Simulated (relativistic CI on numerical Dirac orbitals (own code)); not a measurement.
**One change at a time: Ds⁹¹⁺**

Base calculation: Dirac-Coulomb-Breit CI, orbitals from a KLI potential per configuration, a model potential for QED, unscaled Slater integrals.

Configurations in the expansion (outside the closed core [Ne]): 3s²3p⁶3d, 3s²3p⁵3d², 3s3p⁶3d², 3s²3p⁶4s, 3s²3p⁶4p, 3s²3p⁶4d, 3s²3p⁵3d4s, 3s²3p⁶4f, 3s²3p⁵3d4p, 3s²3p⁵3d4d, 3s²3p⁵3d4f, 3s²3p⁶5s, 3s3p⁶3d4s, 3s²3p⁶5p, 3s²3p⁶5d, 3s²3p⁶5f, 3s²3p⁶5g, 3s3p⁶3d4p, 3p⁶3d²4p, 3s3p⁶4s², 3s²3p⁵3d5s, 3p⁶3d³, 3p⁵3d⁴, 3p⁵3d³4s, 3p⁶3d²4s, 3p⁵3d²4s². Double excitations out of closed p, d and f shells are left out; levels of such configurations are missing from the list, as are those of other unlisted configurations, and high levels can miss mixing partners. These lack a partner that the ground configuration has and come out too high: 3s²3p⁵3d4p, 3s²3p⁵3d4d, 3s²3p⁵3d4f, 3s²3p⁵3d5s.

Variants: (1) P86 correlation estimate; (2) Breit term removed; (3) one mean potential for all configurations. Shifts of the energy above 3s²3p⁶3d ²D3/2, in eV, for the lowest level and the first level of each name with at least 55 % of one term (blank where a level changes its place among those of its configuration and J or its character, or is not in the variant):

```
            Level     Base   Δ(1)    Δ(2)   Δ(3)
   3s²3p⁶3d ²D3/2     0.00   0.00    0.00   0.00
 3s²3p⁵3d² ⁴D°1/2   441.80  +0.47   +1.97  -0.99
   3s²3p⁶3d ²D5/2   482.66   0.00   +8.21   0.00
 3s²3p⁵3d² ⁴G°9/2   907.80  +0.47  +14.52  -0.99
3s²3p⁵3d² ²H°11/2   924.04  +0.47  +18.69  -1.00
 3s²3p⁵3d² ²G°9/2   954.79  +0.47  +15.29  -0.99
 3s²3p⁵3d² ²F°5/2   996.98  +0.47  +12.96  -1.00
 3s²3p⁵3d² ²P°1/2  1006.27  +0.47   +9.82  -1.00
3s²3p⁵3d² ⁴G°11/2  1387.66  +0.47  +24.31  -1.00
   3s3p⁶3d² ⁴F3/2  3475.88  +0.61   +9.47  -0.85
 3s²3p⁵3d² ²H°9/2  3549.56  +0.47  +43.54  -0.99
   3s3p⁶3d² ⁴F7/2  3952.21  +0.61  +20.17  -0.86
   3s3p⁶3d² ⁴P3/2  3970.19  +0.61  +15.92  -0.85
   3s3p⁶3d² ²G9/2  3978.64  +0.61  +23.67  -0.86
   3s3p⁶3d² ²F5/2  3986.52  +0.61  +18.94  -0.86
   3s3p⁶3d² ²G7/2  3994.73  +0.61  +20.92  -0.86
   3s3p⁶3d² ²P1/2  4011.33  +0.61  +14.97  -0.85
   3s3p⁶3d² ⁴F9/2  4434.37  +0.61  +29.58  -0.87
```

At this charge energies of transitions that change n are usually good to better than 1 %, and those within a shell (Δn = 0) to a few per cent.

Ionisation energy from the two ground configurations alone: base 14207.5 eV; Breit term removed 14225.8 eV. The NIST ASD value (theoretical) is 14200 eV.

LS names give the leading component of a level, which can be under half, so a name can repeat, a term be missing and a line seem to break the LS rules.

Run times: 4 timed runs behind this took 0.9 to 1.8 s of wall time each, on one thread of AMD EPYC 7B13 (Zen 3). The hosts were shared, so the times are rough.
